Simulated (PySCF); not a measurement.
Electric field gradients of Au(pzH)(SMe) (SMILES C[S][Au]<-[n]1ccc[nH]1)

Geometry:
```csv
atom,x (Å),y (Å),z (Å)
Au1,0.153,-0.449,-1.176
N2,0.142,-0.513,0.917
C3,-0.822,-0.823,1.780
C4,-0.347,-0.713,3.098
C5,0.972,-0.315,2.966
N6,1.215,-0.210,1.647
H7,-1.805,-1.111,1.414
H8,-0.890,-0.898,4.020
H9,1.742,-0.104,3.704
H10,2.073,0.051,1.176
S11,0.220,-0.458,-3.441
C12,-0.553,1.123,-3.919
H13,-1.596,1.195,-3.580
H14,-0.545,1.158,-5.018
H15,0.008,1.991,-3.544
```

Calculated values (PySCF integrals, density fitting): field gradients with picture change, PBE0/pcSseg-1 (x2c-TZVPall-2c with s functions decontracted on Au, pcSseg-1 with s functions decontracted on S), two-component X2C with spin–orbit coupling (screened-nuclear two-electron part), no solvent, finite nuclei, PBE0-D3(BJ)/def2-SVP geometry.

Quadrupole moments (barn): 197Au 0.547, 33S -0.0678, 14N 0.02044. Density functionals give field gradients at transition metals only roughly, most of all for d10 centres.

Q: Give Vzz, the asymmetry η and eQq/h.

A: 
| nucleus | atoms | Vzz (au) | η | eQq/h (MHz) |
| --- | --- | --- | --- | --- |
| 197Au | Au1 | -5.162 | 0.32 | -663.4 |
| 33S | S11 | -2.390 | 0.82 | 38.1 |
| 14N | N2 | 0.740 | 0.49 | 3.55 |
| 14N | N6 | -0.729 | 0.65 | -3.50 |

Q: Where would the pure NQR of 197Au at Au1 lie?

A: I = 3/2: ν = ½|eQq/h|(1 + η²/3)^½ = 337 MHz, an estimate for the free molecule; solids mostly lie some per cent lower.

Q: What do the heavy atoms' gradients become without picture change?

A: 
```csv
atoms,with picture change,without
Au1,-5.162,-7.872
```

Vzz in au. Without picture change the untransformed operator acts on decoupled orbitals, whose amplitude near the nucleus is too large.

The PySCF run behind this (15 atoms in its input) needed 13 min (wall time) on one thread of Arm Neoverse V1, with a peak memory of 2.2 GiB. The host was shared with other jobs.
